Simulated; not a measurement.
The gradient vanishes at this geometry of F4HW (charge +1), reached from a start meant as [WHF4]+.

```xyz
6

W     -0.5220     0.4902     0.0000
F      1.3521    -0.7287     0.0000
F      0.8453     1.6616     0.0000
F     -1.9979     1.4825     0.0000
F     -1.1011    -1.2269     0.0000
H      1.4236    -1.6788     0.0000
```
Charge +1, spin multiplicity 1.

Minimum or saddle, according to PBE/def2-TZVP with def2 ECPs, restricted as run?

First-order saddle, 59i cm⁻¹. Harmonic wavenumbers (cm⁻¹): 59i, 126, 181, 200, 263, 299, 333, 569, 751, 770, 797, 3683. The lowest imaginary mode moves mainly H6, F2, F5, F3, F4. Stepping along it and relaxing lowers the energy by 0.54 kcal/mol: the bonds are kept, in a shape that is four-coordinate with largest angles of 162° and 143° (that point against this one: sorted bond angles differing by up to 17°), and the point group is then C1 (minimum). Another start of this set ends 35.0 kcal/mol lower than the final point (five-coordinate with largest angles of 158° and 129°, trans F/F; C2v). Spin–orbit coupling is left out, which matters for heavy atoms. The multiplicity was held at 1; other spin states were not compared, and one may lie lower.
